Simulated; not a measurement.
Reactions of CH4S3 (`CSSS`).

Gas-phase electronic energies from the program, PBE0-D4/def2-TZVP geometries. CBS: MP2 limit from def2 TZ/QZ plus the TZ coupled-cluster correction, frozen cores. This one scheme is used for every species, atoms too. DFT in def2-TZVPP. Open shells (•) are unrestricted, without spin–orbit coupling. Spin–orbit coupling would lower the free atoms: a little for C, S. For Ge outer-core shells are correlated without core-valence functions, so the limit isn't a true one: a few kJ/mol of doubt a bond, and 10 to 20 or more in all where bonds break to atoms. Scalar relativity is left out up to krypton. One conformer a species, not always the lowest.

```json
{"reaction": "`CSSS` → C• + 4 H• + 3 S•", "ωB97X-V (eV)": "26.31", "ωB97M-V (eV)": "26.40", "CCSD(T)/CBS(def2) (eV)": "26.13"}
{"reaction": "`CSSS` → `[SH]`• + `CS[S]`•", "ωB97X-V (eV)": "2.25", "ωB97M-V (eV)": "2.32", "CCSD(T)/CBS(def2) (eV)": "2.31"}
{"reaction": "`CSSS` → `[CH2]` (triplet) + `SSS`", "ωB97X-V (eV)": "4.69", "ωB97M-V (eV)": "4.60", "CCSD(T)/CBS(def2) (eV)": "4.59"}
{"reaction": "`CSSS` + `[CH2]1[SiH2][GeH2]1` → `C[SiH]1[CH2][GeH2]1` + `SSS`", "ωB97X-V (eV)": "-0.36", "ωB97M-V (eV)": "-0.40", "CCSD(T)/CBS(def2) (eV)": "-0.39"}
{"reaction": "`CSSS` + `[CH3][Ge]([NH2])([OH])[Cl]` → `C[O][Ge]([CH3])([NH2])[Cl]` + `SSS`", "ωB97X-V (eV)": "0.61", "ωB97M-V (eV)": "0.64", "CCSD(T)/CBS(def2) (eV)": "0.66"}
```

Largest T1 diagnostic: 0.022, for `CS[S]`•.

Wall-clock times of runs on species here (2 to 14 atoms): PBE0-D4/def2-TZVPP single point (9 runs), 0.5 to 13 s each on 2 to 4 threads, plus one NVIDIA H100 GPU for one of the runs; PBE0-D4/def2-TZVP vibrational analysis (6 runs), 1.9 s to 2.3 min each on 2 to 4 threads. They ran on various AMD EPYC and Arm Neoverse processors (where recorded). Some hosts and some GPUs were shared, and the program was a development build.
